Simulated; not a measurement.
Dispersion coefficients C6 (hartree bohr^6) between ground-configuration atoms and ions, from the Casimir-Polder integral (3/pi) of alpha_A(iw) alpha_B(iw). Calculated with a radial shooting solver on a logarithmic mesh with Libxc functionals: scalar-relativistic Kohn-Sham, LB94 model potential, spin-polarised, spherical densities, finite nucleus; open shells are filled with parallel spins first (spin-orbit coupling, left out, can overturn this in heavy ions); Fermi nuclear charge, rms radius of each element as measured or else 0.836 A^(1/3) + 0.57 fm. Response by self-consistent Sternheimer equations with the Hartree and adiabatic LDA kernel, the relativistic mass of each level held fixed and spin-orbit coupling left out. For heavy and open-shell atoms this level of theory can miss by tens of per cent.

\begin{tabular}{lrrrrrrr}
C6 & Os2+ & Si2+ & Ra+ & He+ & Mg+ & At & Cr \\ \hline
Os2+ & 67.99 &  &  &  &  &  &  \\
Si2+ & 45.27 & 34.66 &  &  &  &  &  \\
Ra+ & 204.2 & 162.8 & 833.4 &  &  &  &  \\
He+ & 2.705 & 1.632 & 7.180 & 0.1143 &  &  &  \\
Mg+ & 67.30 & 56.61 & 292.9 & 2.260 & 104.9 &  &  \\
At & 166.5 & 123.8 & 579.1 & 6.145 & 199.3 & 444.7 &  \\
Cr & 132.0 & 107.6 & 551.7 & 4.556 & 195.5 & 381.0 & 366.6 \\
\end{tabular}

Static polarisabilities (bohr^3): Os2+ ([Xe] 4f14 5d6) 10.64, Si2+ ([Ne] 3s2) 10.65, Ra+ ([Rn] 7s1) 78.32, He+ (1s1) 0.3057, Mg+ ([Ne] 3s1) 27.13, At ([Hg] 6p5) 37.01, Cr ([Ar] 3d5 4s1) 50.72. The combination rule 2 Ca Cb / ((alpha_b/alpha_a) Ca + (alpha_a/alpha_b) Cb) gives 45.90 for Os2+-Si2+, against 45.27 from the integral.

Run times: 7 timed runs behind this took 0.07 to 2.4 s of wall time each (median 0.71 s), on one thread (processor not recorded).
